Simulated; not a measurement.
The numbers below are computed, except where a source is named.
Task: These are the eigenvalues of the occupied orbitals of an atom or ion with whole-number occupations (eV). Code: a radial shooting solver on a logarithmic mesh with Libxc functionals. Model: Dirac Kohn-Sham, BLYP, spin-unpolarised, spherical densities, finite nucleus; Fermi nuclear charge, rms radius of each element as measured or else 0.836 A^(1/3) + 0.57 fm.

1s1/2: -125175.2
2s1/2: -23740.39
2p1/2: -22950.37
2p3/2: -18455.61
3s1/2: -6122.239
3p1/2: -5755.605
3p3/2: -4711.304
3d3/2: -4125.900
3d5/2: -3917.879
4s1/2: -1654.734
4p1/2: -1486.586
4p3/2: -1209.700
4d3/2: -940.9868
4d5/2: -890.5863
4f5/2: -537.0632
4f7/2: -523.5514
5s1/2: -440.1772
5p1/2: -372.7713
5p3/2: -303.7130
5d3/2: -203.7244
5d5/2: -193.1506
6s1/2: -126.8846
6p1/2: -104.7491
6p3/2: -90.0895
5f5/2: -83.4357
6d3/2: -61.3188

Which element is it, and in what charge state? The configuration may be excited.

Result: Z = 95, americium, charge +6: Am6+ in [Rn] 5f(5/2: 2, 7/2: 0) 6d(3/2: 1, 5/2: 0). The list shows which subshells hold electrons but not how many an open one holds; the 1s level, -4600.1 hartree, gives Z - s = 95.9 by -(Z - s)^2/2, which with screening and relativity narrows Z to a few neighbours, and the depths of the outer levels then fix element, charge and occupations together.

Cost: the run behind this took 0.25 s of wall time on one thread (processor not recorded).
